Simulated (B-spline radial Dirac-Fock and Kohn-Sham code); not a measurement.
L2 emission of Cm⁵⁺

System: the Cm⁵⁺ ion, configuration [Rn] 5f5.

Level of theory: independent-particle radiative and Coulomb Auger rates from relativistic LDA hole-state orbitals, with Dirac-Fock energies; a radial atomic solver.

```tsv
line	multipole	energy (eV)	rate (s⁻¹)	share (%)
L2-M1	E1	17305.7	1.68e+14	2.11
L2-M3	E2	18804.4	9.32e+12	0.117
L2-M4	E1	19424.3	6.01e+15	75.4
L2-N1	E1	21959.9	4.67e+13	0.586
L2-N3	E2	22438.1	2.91e+12	0.0365
L2-N4	E1	22727.3	1.40e+15	17.6
L2-N6	E2	23163.4	9.86e+12	0.124
L2-O1	E1	23263.0	1.27e+13	0.159
L2-O4	E1	23525.3	3.00e+14	3.76
L2-P1	E1	23604.2	2.88e+12	0.0362
```

The listed lines hold 100.0 % of the radiative rate. The radiative width is 5.24 eV in the length form and 5.38 eV in the velocity form; the two differ because the transition energies are not eigenvalue differences of the potential that gave the orbitals.

Values without a named source are computed, but for edge energies of neutral atoms, which are taken from tables.
